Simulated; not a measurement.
Geometry optimisation, UHF/def2-SVP.

input.yaml

```yaml
crystal:
  periodic: [false, false, false]
  atoms:
    - { symbol: Ti, position_ang: [0.0, 0.0, 0.0] }
    - { symbol: F, position_ang: [0.0, 0.0, 2.08] }
    - { symbol: Cl, position_ang: [2.2349, 0.0, -0.7892] }
    - { symbol: Cl, position_ang: [-1.1163, 1.9339, -0.7892] }
    - { symbol: Cl, position_ang: [-1.1163, -1.9339, -0.7892] }
    - { symbol: "N", position_ang: [0.0, 0.0, 3.66] }
    - { symbol: H, position_ang: [-0.496, -0.7725, 4.19] }
    - { symbol: H, position_ang: [0.496, 0.7725, 4.19] }
magnetization:
  spin_polarized: true
  initial_magnetization: 1
basis:
  gaussian: { orbitals: def2-SVP }
hamiltonian:
  xc: hf
relax:
  f_tol: 0.15
  max_steps: 25
  restrain:
    - { distance: [1, 5], at: 1.28, k: 30.0 }
    - { distance: [0, 1], at: 3.03, k: 30.0 }
```

Command:

```bash
$ dft run input.yaml --threads 4 --pin off --max-ram 5120MiB --backend cpu --events-out ev --progress --plain --runs-dir out
```

Q: Where does it end, and by what steps?

A: The run ended unconverged. The restraints hold the end off the free minimum; the threshold counts their pulls, which the force column leaves out. Restrained pairs: F2–N6 (1.58 → 1.35 Å), Ti1–F2 (2.08 → 3.02 Å). After 24 steps the energy has fallen by 2.579 eV (the restraints' own energy left out); F2 moved furthest, 1.59 Å. The start is strongly strained (largest force component 8 eV/Å), so its close contacts needn't be bonds.

| step | energy less start (eV) | largest force component (eV/Å) | accepted |
| --- | --- | --- | --- |
| 0 | 0.0000 | 8.406 | yes |
| 1 | -0.6740 | 3.677 | yes |
| 2 | -1.0707 | 1.775 | yes |
| 3 | -1.1313 | 4.109 | yes |
| 4 | -1.2027 | 1.448 | yes |
| 5 | -1.5213 | 1.561 | yes |
| 6 | -1.7221 | 1.385 | yes |
| 7 | -1.8471 | 1.120 | yes |
| 8 | -1.8515 | 1.558 | yes |
| 9 | -1.8514 | 1.576 | yes |
| 10 | -1.8637 | 1.611 | yes |
| 11 | -1.8656 | 1.499 | yes |
| 12 | -1.8648 | 1.564 | yes |
| 13 | -1.8870 | 1.129 | no |
| 14 | -1.8770 | 1.324 | yes |
| 15 | -1.8891 | 1.086 | yes |
| 16 | -1.8928 | 1.057 | yes |
| 17 | -1.9109 | 0.797 | yes |
| 18 | -1.9022 | 1.442 | yes |
| 19 | -1.9030 | 1.441 | yes |
| 20 | -1.9050 | 1.436 | yes |
| 21 | -1.9935 | 0.551 | yes |
| 22 | -2.1628 | 0.508 | yes |
| 23 | -2.4185 | 0.531 | yes |
| 24 | -2.5786 | 0.713 | yes |

```xyz
8
Properties=species:S:1:pos:R:3
Ti 0.076 -0.066 0.325
F -0.747 1.056 3.011
Cl 2.327 0.124 0.178
Cl -1.033 1.652 -0.665
Cl -1.038 -2.037 0.176
N -0.006 -0.002 2.606
H -0.459 -0.816 3.022
H 0.882 0.089 3.099
```

Time of the run: 3.6 min on 4 threads of Arm Neoverse V2, with other jobs on the host, peak memory 0.69 GiB.
